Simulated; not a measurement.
Species: Cm56+. Configuration: [Kr] 4d4. Calculated with a radial shooting solver on a logarithmic mesh with Libxc functionals: Dirac Kohn-Sham, LDA (Slater exchange, Perdew-Wang correlation), spin-unpolarised, spherical densities, finite nucleus; open shells fill j = l - 1/2 first; Fermi nuclear charge, rms radius 5.8153 fm.

Radial electron density D(r) = 4 pi r^2 rho(r):

r (bohr)  D(r) (e/bohr)
0.001523          47.89
0.001936          62.43
0.002442          79.00
0.003104          98.08
0.003946          117.7
0.005016          135.4
0.006326          147.7
0.008042          152.8
0.01022           149.0
0.013             139.8
0.01639           133.5
0.02083           139.0
0.02649           159.2
0.03367           181.6
0.04246           185.1
0.05398           164.5
0.06862           145.8
0.08724           157.1
0.11              172.0
0.1399            141.8
0.1778            86.00
0.226             65.89
0.285             62.70
0.3624            36.15
0.4606            9.408
0.5856           0.9446
0.7385          0.03447
0.9388        0.0002813

D(r) has 4 maxima, at r = 0.00817, 0.0392, 0.109, 0.249 bohr, and minima at 0.0169, 0.0709, 0.232 bohr, inside which lie 2.09, 10.91, 30.03 electrons.

Cost: the run behind this took 0.08 s on one thread (processor not recorded).
